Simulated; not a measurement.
Reactions of C3H8OS, SMILES `OCCCS`.

Program: an electronic-structure code. Geometries: PBE0-D4/def2-TZVP. ΔE: electronic, gas phase. CCSD(T)/CBS adds triple-zeta CCSD(T) − MP2 to the extrapolated MP2 energy (def2 sets, frozen cores). This one scheme is used for every species. DFT in def2-TZVPP. def2 core potentials past Kr. For Te outer-core shells are correlated without core-valence functions, which leaves a few kJ/mol of doubt a bond. Each species was taken in one conformer, which may not be the lowest.

```tsv
reaction	CCSD(T)/CBS(def2) (kcal/mol)
`OCCCS` + H₂S → `SCCCS` + H₂O	-9.9
`OCCCS` + H₂Te → `SC[TeH]` + `CCO`	-0.7
`OCCCS` + HCl → `OCCCCl` + H₂S	1.6
`OCCCS` + `N[SiH3]` → `OCCN[SiH3]` + CH₃SH	7.5
`OCCCS` + `CCCC` → `CCCCCO` + `CCS`	?
`OCCCS` + `CCC` → `CCCCCS` + CH₃OH	2.3
`OCCCS` + `O[SiH3]` → `OCCO[SiH3]` + CH₃SH	9.5
`OCCCS` + H₂O → `OCCCO` + H₂S	?
`OCCCS` + `C1N[SiH2]O1` → `OCN1CO[SiH2]1` + `CCS`	?
```

Problem. Fill in the missing values. (Best estimate.)

Solution. The program gave: `OCCCS` + `CCCC` → `CCCCCO` + `CCS`: +0.1 kcal/mol; `OCCCS` + H₂O → `OCCCO` + H₂S: +9.6 kcal/mol; `OCCCS` + `C1N[SiH2]O1` → `OCN1CO[SiH2]1` + `CCS`: -0.1 kcal/mol.

Largest T1 diagnostic: 0.011, for `OCN1CO[SiH2]1`.

Wall-clock times of runs on species here: PBE0-D4/def2-TZVP vibrational analysis (17 runs), 0.8 s to 3.7 min each. They ran on 2 to 4 threads of various Arm Neoverse and Intel Xeon processors (where recorded). Some shared hosts; development build.
